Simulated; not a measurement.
Reactions of C$_{2}$H$_{7}$BFNS, SMILES `CN(C)B(F)S`.

Computed with an electronic-structure code on PBE0-D4/def2-TZVP structures; ΔE is electronic, products minus reactants. CBS: MP2 limit from def2 TZ/QZ plus the TZ coupled-cluster correction, frozen cores. This one scheme is used for every species. Functionals use def2-TZVPP. Elements past krypton have def2 core potentials. For Br, In, Sn outer-core shells are correlated without core-valence functions, which leaves a few kJ/mol of doubt a bond. Scalar relativity is left out up to krypton. Each species was taken in one conformer, which may not be the lowest.

```json
{"reaction": "`CN(C)B(F)S` + H–F → `FB(F)S` + `CNC`", "CCSD(T)/CBS(def2) (kcal/mol)": "-2.9"}
{"reaction": "`CN(C)B(F)S` + `C=[C]1[O][AlH]1` → `C=[C]1[O][Al]1[CH3]` + `CNB(F)S`", "CCSD(T)/CBS(def2) (kcal/mol)": "-17.7"}
{"reaction": "`CN(C)B(F)S` + `O[SiH2]F` → `CO[SiH2]F` + `CNB(F)S`", "CCSD(T)/CBS(def2) (kcal/mol)": "8.3"}
{"reaction": "`CN(C)B(F)S` + `C[N](C)[InH2]` → `CN(C)BF` + `C[N](C)[InH][SH]`", "CCSD(T)/CBS(def2) (kcal/mol)": "-10.3"}
{"reaction": "`CN(C)B(F)S` + `[OH][In]([F])[Br]` → `CN(C)B(F)F` + `[OH][In]([SH])[Br]`", "CCSD(T)/CBS(def2) (kcal/mol)": "?"}
{"reaction": "`CN(C)B(F)S` + CH₃NH₂ → `CNB(F)S` + `CNC`", "CCSD(T)/CBS(def2) (kcal/mol)": "?"}
{"reaction": "`CN(C)B(F)S` + `O[SiH2][SiH3]` → `CN(C)B(O)F` + `[SiH3][SiH2]S`", "CCSD(T)/CBS(def2) (kcal/mol)": "-6.4"}
{"reaction": "`CN(C)B(F)S` + H₂ → `FBS` + `CNC`", "CCSD(T)/CBS(def2) (kcal/mol)": "?"}
{"reaction": "`CN(C)B(F)S` + `CC(C)[O][Sn][F]` → `CC(C)OB(F)S` + `C[N](C)[Sn][F]`", "CCSD(T)/CBS(def2) (kcal/mol)": "2.6"}
{"reaction": "`CN(C)B(F)S` + `[CH3][Zn][CH2]O` → `OCB(F)S` + `[CH3][Zn][N](C)C`", "CCSD(T)/CBS(def2) (kcal/mol)": "17.0"}
```

(1) Fill in the missing values. (An estimate is asked.)

Largest T1 diagnostic: 0.018, for `C=[C]1[O][AlH]1`.

Results:

(1) Computed: `CN(C)B(F)S` + `[OH][In]([F])[Br]` → `CN(C)B(F)F` + `[OH][In]([SH])[Br]`: -29.8 kcal/mol; `CN(C)B(F)S` + CH₃NH₂ → `CNB(F)S` + `CNC`: +1.4 kcal/mol; `CN(C)B(F)S` + H₂ → `FBS` + `CNC`: +24.6 kcal/mol.

Wall times of runs on species here (2 to 15 atoms): PBE0-D4/def2-TZVPP single point (27 runs), 0.05 to 15 s each on 2 to 4 threads, plus one NVIDIA H100 GPU for 5 of the runs; PBE0-D4/def2-TZVP vibrational analysis (20 runs), 0.15 s to 3.2 min each on 2 to 4 threads, plus one NVIDIA H100 GPU for 2 of the runs. They ran on various AMD EPYC, Arm Neoverse and Intel Xeon processors (where recorded). Some hosts and some GPUs were shared, so the times are rough. The program was a development build.
